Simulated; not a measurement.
Polarisabilities and homonuclear dispersion coefficients (atomic units). Level of theory: scalar-relativistic Kohn-Sham, LDA (Slater exchange, Perdew-Wang correlation), spin-polarised, spherical densities, finite nucleus; open shells are filled with parallel spins first (spin-orbit coupling, left out, can overturn this in heavy ions); Fermi nuclear charge, rms radius of each element as measured or else 0.836 A^(1/3) + 0.57 fm (a radial shooting solver on a logarithmic mesh with Libxc functionals). Response by self-consistent Sternheimer equations with the Hartree and adiabatic LDA kernel, the relativistic mass of each level held fixed and spin-orbit coupling left out. For heavy and open-shell atoms this level of theory can miss by tens of per cent. "Uncoupled" leaves out the induced potential. Quadrupole and octupole values are given only where no p, d or f shell is open.

| species | configuration | alpha1 (bohr^3) | alpha1, uncoupled | alpha2 (bohr^5) | alpha3 (bohr^7) | C6 | C8 | recommended alpha1 |
|---|---|---|---|---|---|---|---|---|
| He+ | 1s1 | 0.3265 | 0.3241 | 0.3145 | 0.7735 | 0.1251 | 0.6818 | - |
| Li | [He] 2s1 | 143.6 | 165.5 | 1715 | 46490 | 1142 | 89170 | 164.113 +/- 0.0005 |
| F+ | [He] 2s2 2p4 | 1.889 | 2.330 | - | - | 3.536 | - | - |
| Lu | [Xe] 4f14 5d1 6s2 | 133.9 | 280.1 | - | - | 1553 | - | 137 +/- 7 |
| Gd | [Xe] 4f7 5d1 6s2 | 140.0 | 275.8 | - | - | 2109 | - | 158 +/- 20 |
| Ba3+ | [Kr] 4d10 5s2 5p5 | 8.263 | 14.00 | - | - | 52.01 | - | - |
| Pu+ | [Rn] 5f6 7s1 | 60.44 | 123.9 | - | - | - | - | - |
| Ho | [Xe] 4f11 6s2 | 140.1 | 272.5 | - | - | 1999 | - | 165 +/- 10 |
| Tl | [Hg] 6p1 | 78.61 | 106.1 | - | - | 797.5 | - | 50 +/- 2 |

Recommended values: Schwerdtfeger and Nagle, table of static dipole polarisabilities (2023 update), measured or computed.

Cost: 9 timed runs behind this took 0.12 to 2.8 s of wall time each (median 1.7 s), on one thread (processor not recorded).
